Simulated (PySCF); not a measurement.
A series of related molecules.

All values: PBE0/pcSseg-1 (PySCF) at GFN2-xTB geometries, gas phase, one conformer each.

Question: Rank by HOMO energy, highest first.
A. `CC[C@H](CSC)SC`
B. `C#CCC[C@@H](CC)SC`
C. `CC[SiH](CC)SC`

Answer: A (-6.27 eV), B (-6.39 eV), C (-6.55 eV).

Question: Rank by LUMO energy, highest first.
A. `C/C=C(/CC)SC`
B. `CS[C@@H]1CC[C@H]1C`
C. `CCC(CC)SC`
D. `CC[SiH](CC)SC`
E. `CCC(CC)SSC`
F. `C([SiH3])[C@H](SC)CC`

Answer: C (1.05 eV), B (0.87 eV), F (0.73 eV), D (0.60 eV), A (0.07 eV), E (-0.06 eV).

Question: Rank by the highest IAO charge on any atom, lowest value first.
A. `C#CCC[C@@H](CC)SC`
B. `S(C)[SiH](CC)CC`
C. `CS[C@@H]1CC[C@H]1C`
D. `CC[C@H](C[SiH3])SC`

Answer: C (+0.167 e), A (+0.198 e), D (+0.595 e), B (+0.829 e).

All values together:

```
            SMILES                         change   formula  μ (D)  HOMO (eV)  LUMO (eV)  lowest IAO charge (e)  highest IAO charge (e)  lowest Hirshfeld charge (e)  highest Hirshfeld charge (e)
         CCC(CC)SC                         parent    C6H14S   1.70      -6.22       1.05             -0.506 (C)              +0.170 (H)                   -0.126 (C)                    +0.052 (H)
     CC[SiH](CC)SC               C replaced by Si  C5H14SSi   1.77      -6.55       0.60             -0.538 (C)             +0.829 (Si)                   -0.159 (C)                   +0.339 (Si)
CS[C@@H]1CC[C@H]1C  ring closed by a new C-C bond    C6H12S   1.59      -6.15       0.87             -0.505 (C)              +0.167 (H)                   -0.123 (C)                    +0.051 (H)
      C/C=C(/CC)SC           C-C bond made double    C6H12S   1.65      -6.38       0.07             -0.496 (C)              +0.164 (H)                   -0.124 (C)                    +0.050 (H)
        CCC(CC)SSC     S inserted into a S-C bond   C6H14S2   2.03      -6.56      -0.06             -0.505 (C)              +0.167 (H)                   -0.127 (C)                    +0.052 (H)
 C#CCC[C@@H](CC)SC     H on C replaced by ethynyl    C8H14S   1.64      -6.39       0.93             -0.506 (C)              +0.198 (H)                   -0.136 (C)                    +0.086 (H)
    CC[C@H](CSC)SC     S inserted into a C-C bond   C6H14S2   0.25      -6.27       0.86             -0.506 (C)              +0.172 (H)                   -0.124 (C)                    +0.054 (H)
CC[C@H](C[SiH3])SC               C replaced by Si  C5H14SSi   1.56      -6.25       0.73             -0.534 (C)             +0.595 (Si)                   -0.162 (C)                   +0.316 (Si)
```

Conformers: `[CH3:1][CH2:2][CH:3]([CH2:4][CH3:5])[S:6][CH3:7]` with C1–C2–C3–C4 -176°, C2–C3–C4–C5 176°, C2–C3–S6–C7 63°; `[CH3:1][CH2:2][SiH:3]([CH2:4][CH3:5])[S:6][CH3:7]` with C1–C2–Si3–C4 -56°, C2–Si3–C4–C5 -174°, C2–Si3–S6–C7 -55°; `[CH3:1][S:2][C@@H:3]1[CH2:4][CH2:5][C@H:6]1[CH3:7]` with C1–S2–C3–C4 -75°, S2–C3–C4–C5 -131°, C3–C4–C5–C6 12°, C4–C5–C6–C7 -132°, S2–C3–C6–C5 133°; `[CH3:1]/[CH:2]=[C:3](/[CH2:4][CH3:5])[S:6][CH3:7]` with C2–C3–C4–C5 -103°, C2–C3–S6–C7 -91°; `[CH3:1][CH2:2][CH:3]([CH2:4][CH3:5])[S:6][S:7][CH3:8]` with C1–C2–C3–C4 -174°, C2–C3–C4–C5 174°, C2–C3–S6–S7 61°, C3–S6–S7–C8 102°; `[CH:1]#[C:2][CH2:3][CH2:4][C@@H:5]([CH2:6][CH3:7])[S:8][CH3:9]` with C2–C3–C4–C5 179°, C3–C4–C5–C6 176°, C4–C5–C6–C7 -173°, C4–C5–S8–C9 -65°; `[CH3:1][CH2:2][C@H:3]([CH2:4][S:5][CH3:6])[S:7][CH3:8]` with C1–C2–C3–C4 -176°, C2–C3–C4–S5 66°, C3–C4–S5–C6 75°, C2–C3–S7–C8 59°; `[CH3:1][CH2:2][C@H:3]([CH2:4][SiH3:5])[S:6][CH3:7]` with C1–C2–C3–C4 -175°, C2–C3–C4–Si5 74°, C2–C3–S6–C7 64°.

Question: Give the shifts from the parent, `CCC(CC)SC`.

Answer: 
```json
{"SMILES": "CC[SiH](CC)SC", "change in μ (D)": "+0.07", "change in HOMO (eV)": "-0.33", "change in LUMO (eV)": "-0.45"}
{"SMILES": "CS[C@@H]1CC[C@H]1C", "change in μ (D)": "-0.11", "change in HOMO (eV)": "+0.07", "change in LUMO (eV)": "-0.18"}
{"SMILES": "C/C=C(/CC)SC", "change in μ (D)": "-0.05", "change in HOMO (eV)": "-0.16", "change in LUMO (eV)": "-0.98"}
{"SMILES": "CCC(CC)SSC", "change in μ (D)": "+0.33", "change in HOMO (eV)": "-0.34", "change in LUMO (eV)": "-1.11"}
{"SMILES": "C#CCC[C@@H](CC)SC", "change in μ (D)": "-0.06", "change in HOMO (eV)": "-0.17", "change in LUMO (eV)": "-0.12"}
{"SMILES": "CC[C@H](CSC)SC", "change in μ (D)": "-1.45", "change in HOMO (eV)": "-0.05", "change in LUMO (eV)": "-0.19"}
{"SMILES": "CC[C@H](C[SiH3])SC", "change in μ (D)": "-0.14", "change in HOMO (eV)": "-0.03", "change in LUMO (eV)": "-0.32"}
```

Timing: 8 timed runs behind this (PBE0/pcSseg-1 NMR shielding; inputs of 19 to 23 atoms) needed 25 to 50 s of wall time each (median 32 s), on one thread of Arm Neoverse V2. The hosts were shared with other jobs.
